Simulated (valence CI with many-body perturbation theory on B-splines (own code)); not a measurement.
**At53+: calculated level list**

Method: configuration interaction combined with many-body perturbation theory (CI+MBPT): four valence electrons over a frozen Dirac-Fock core [Ar] 3d10, radial functions for each j: 11 s, 11 p, 10 d, 8 f, 5 g, 2 h, with the one-electron correlation potential Σ1, the two-electron term Σ2, the three-electron term Σ3, Breit, model QED; selected CI, second order for the rest, scaled by the run's own slope (own B-spline code, finite nucleus).

The last digits are not significant, and no measured levels were compared; by estimate large intervals hold to a few tenths of a per cent, small ones and those within an open d or f shell to about a per cent. Among the levels kept, up to 420 cm⁻¹ of a level comes from second order outside the variational space, and about a tenth of that is noise between levels of different J, which matters for small intervals.

Levels 91 to 135 of 182, with energies above the lowest level, (4s^2 4p1/2^2) J=0. "Leading %" is the weight of the configuration and term that name the level; weights of strongly mixed levels are sums over their largest components and can fall short. In the jj column 3d3/2^4 stands for four electrons in 3d with j = 3/2.

| No. | Configuration | Term | J | E (eV) | Leading % | Second component | Leading jj |
| --- | --- | --- | --- | --- | --- | --- | --- |
| 91 | 4s2.4p.4f | 1D | 2 | 879.19 | 46 | 28 % 4s2.4p.4f 3D | 4s^2 4p3/2 4f7/2 (77 %) |
| 92 | 4s2.4d2 | 1D | 2 | 898.43 | 42 | 31 % 4s2.4d2 3P | 4s^2 4d5/2^2 (78 %) |
| 93 | 4s2.4d2 | 3F | 4 | 898.60 | 35 | 30 % 4s2.4d2 1G | 4s^2 4d5/2^2 (60 %) |
| 94 | 4p3.4d | 3F° | 4 | 900.39 | 47 | 23 % 4p3.4d 5D° | 4p1/2^2 4p3/2 4d5/2 (93 %) |
| 95 | 4s.4p.4d2 | 5G° | 2 | 901.09 | 59 | 31 % 4s.4p.4d2 3F° | 4s 4p1/2 4d3/2^2 (95 %) |
| 96 | 4s2.4d2 | 1S | 0 | 905.66 | 64 | 28 % 4s2.4d2 3P | 4s^2 4d5/2^2 (90 %) |
| 97 | 4p3.4d | 3D° | 2 | 905.78 | 33 | 21 % 4p3.4d 3P° | 4p1/2^2 4p3/2 4d5/2 (91 %) |
| 98 | 4s.4p.4d2 | 5G° | 3 | 911.76 | 30 | 20 % 4s.4p.4d2 3F° | 4s 4p1/2 4d3/2^2 (93 %) |
| 99 | 4p3.4d | 3D° | 3 | 917.42 | 37 | 17 % 4p3.4d 1F° | 4p1/2^2 4p3/2 4d5/2 (86 %) |
| 100 | 4p3.4d | 3D° | 1 | 921.86 | 32 | 26 % 4p3.4d 3P° | 4p1/2^2 4p3/2 4d5/2 (89 %) |
| 101 | 4s.4p.4d2 | 5D° | 0 | 922.88 | 52 | 40 % 4s.4p.4d2 3P° | 4s 4p1/2 4d3/2^2 (91 %) |
| 102 | 4s.4p2.4d | 3D | 2 | 923.71 | 26 | 23 % 4s.4p2.4d 5P | 4s 4p3/2^2 4d3/2 (93 %) |
| 103 | 4s.4p2.4d | 5P | 1 | 924.80 | 37 | 21 % 4s.4p2.4d 3P | 4s 4p3/2^2 4d3/2 (96 %) |
| 104 | 4s.4p2.4d | 3F | 3 | 926.95 | 24 | 24 % 4s.4p2.4d 5D | 4s 4p3/2^2 4d3/2 (89 %) |
| 105 | 4s.4p.4d2 | 3D° | 1 | 929.85 | 24 | 18 % 4s.4p.4d2 5D° | 4s 4p1/2 4d3/2^2 (96 %) |
| 106 | 4s.4p.4d2 | 3D° | 1 | 930.29 | 28 | 25 % 4s.4p.4d2 5F° | 4s 4p1/2 4d3/2^2 (91 %) |
| 107 | 4s.4p.4d2 | 3D° | 2 | 933.71 | 28 | 24 % 4s.4p.4d2 5F° | 4s 4p1/2 4d3/2^2 (89 %) |
| 108 | 4s.4p2.4d | 3F | 4 | 933.79 | 45 | 19 % 4s.4p2.4d 5F | 4s 4p3/2^2 4d3/2 (90 %) |
| 109 | 4s.4p2.4d | 3D | 1 | 943.67 | 50 | 14 % 4s.4p2.4d 3P | 4s 4p3/2^2 4d3/2 (93 %) |
| 110 | 4s.4p.4d2 | 5G° | 3 | 946.94 | 27 | 16 % 4s.4p.4d2 5F° | 4s 4p1/2 4d3/2 4d5/2 (84 %) |
| 111 | 4s.4p2.4d | 3P | 0 | 947.93 | 85 | 11 % 4s.4p2.4d 5D | 4s 4p3/2^2 4d3/2 (79 %) |
| 112 | 4s.4p.4d2 | 5G° | 4 | 948.64 | 30 | 13 % 4s.4p.4d2 3H° | 4s 4p1/2 4d3/2 4d5/2 (83 %) |
| 113 | 4s.4p.4d2 | 5D° | 2 | 949.65 | 26 | 11 % 4s.4p.4d2 5P° | 4s 4p1/2 4d3/2 4d5/2 (88 %) |
| 114 | 4s.4p2.4d | 3D | 2 | 951.16 | 49 | 15 % 4s.4p2.4d 1D | 4s 4p3/2^2 4d3/2 (91 %) |
| 115 | 4s.4p.4d2 | 5P° | 1 | 951.90 | 39 | 33 % 4s.4p.4d2 5D° | 4s 4p1/2 4d3/2 4d5/2 (96 %) |
| 116 | 4s.4p2.4d | 5F | 5 | 954.49 | 58 | 40 % 4s.4p2.4d 3G | 4s 4p3/2^2 4d5/2 (98 %) |
| 117 | 4s.4p2.4d | 3F | 3 | 954.79 | 34 | 27 % 4s.4p2.4d 1F | 4s 4p3/2^2 4d3/2 (92 %) |
| 118 | 4s.4p2.4d | 3D | 1 | 955.70 | 63 | 15 % 4s.4p2.4d 3P | 4s 4p3/2^2 4d3/2 (94 %) |
| 119 | 4s.4p.4d2 | 3H° | 5 | 956.93 | 25 | 18 % 4s.4p.4d2 3G° | 4s 4p1/2 4d3/2 4d5/2 (78 %) |
| 120 | 4s.4p2.4d | 3F | 4 | 957.64 | 53 | 30 % 4s.4p2.4d 5D | 4s 4p3/2^2 4d5/2 (93 %) |
| 121 | 4s.4p2.4d | 3F | 2 | 957.67 | 30 | 25 % 4s.4p2.4d 3D | 4s 4p3/2^2 4d3/2 (91 %) |
| 122 | 4s.4p.4d2 | 3H° | 4 | 960.11 | 35 | 10 % 4s.4p.4d2 3G° | 4s 4p1/2 4d3/2 4d5/2 (83 %) |
| 123 | 4s.4p.4d2 | 3G° | 3 | 963.07 | 40 | 11 % 4s.4p.4d2 3F° | 4s 4p1/2 4d3/2 4d5/2 (86 %) |
| 124 | 4s.4p.4d2 | 5D° | 2 | 964.40 | 11 | 11 % 4s.4p2.4f 5G° | 4s 4p1/2 4d3/2 4d5/2 (65 %) |
| 125 | 4s.4p2.4f | 5G° | 3 | 967.28 | 32 | 17 % 4s.4p2.4f 3D° | 4s 4p1/2 4p3/2 4f5/2 (76 %) |
| 126 | 4s.4p.4d2 | 3D° | 1 | 967.40 | 25 | 24 % 4s.4p2.4f 5F° | 4s 4p1/2 4d3/2 4d5/2 (52 %) |
| 127 | 4s.4p2.4f | 5G° | 4 | 969.47 | 19 | 12 % 4s.4p2.4f 3F° | 4s 4p1/2 4p3/2 4f5/2 (46 %) |
| 128 | 4s.4p2.4f | 5F° | 2 | 970.20 | 25 | 14 % 4s.4p2.4f 5G° | 4s 4p1/2 4p3/2 4f5/2 (65 %) |
| 129 | 4s.4p.4d2 | 3P° | 0 | 971.42 | 45 | 26 % 4s.4p.4d2 1S° | 4s 4p1/2 4d3/2 4d5/2 (89 %) |
| 130 | 4s.4p2.4f | 5F° | 1 | 971.51 | 51 | 15 % 4s.4p.4d2 3D° | 4s 4p1/2 4p3/2 4f5/2 (63 %) |
| 131 | 4s.4p.4d2 | 5D° | 3 | 971.84 | 11 | 9 % 4s.4p.4d2 5F° | 4s 4p1/2 4d3/2 4d5/2 (65 %) |
| 132 | 4s.4p2.4d | 3P | 0 | 972.19 | 53 | 35 % 4s.4p2.4d 1S | 4s 4p3/2^2 4d5/2 (73 %) |
| 133 | 4s.4p2.4d | 3P | 1 | 973.55 | 38 | 24 % 4s.4p2.4d 1P | 4s 4p3/2^2 4d5/2 (96 %) |
| 134 | 4s.4p2.4f | 5G° | 4 | 973.57 | 29 | 29 % 4s.4p2.4f 3G° | 4s 4p1/2 4p3/2 4f5/2 (70 %) |
| 135 | 4s.4p2.4d | 3D | 3 | 974.60 | 48 | 21 % 4s.4p2.4d 1F | 4s 4p3/2^2 4d5/2 (95 %) |

Where two levels of one J and parity lie close, their mixing, g and order are uncertain.

A run of the calculation behind this needed 2.8 min of wall time on one thread of Arm Neoverse V1. The host was shared with other jobs.
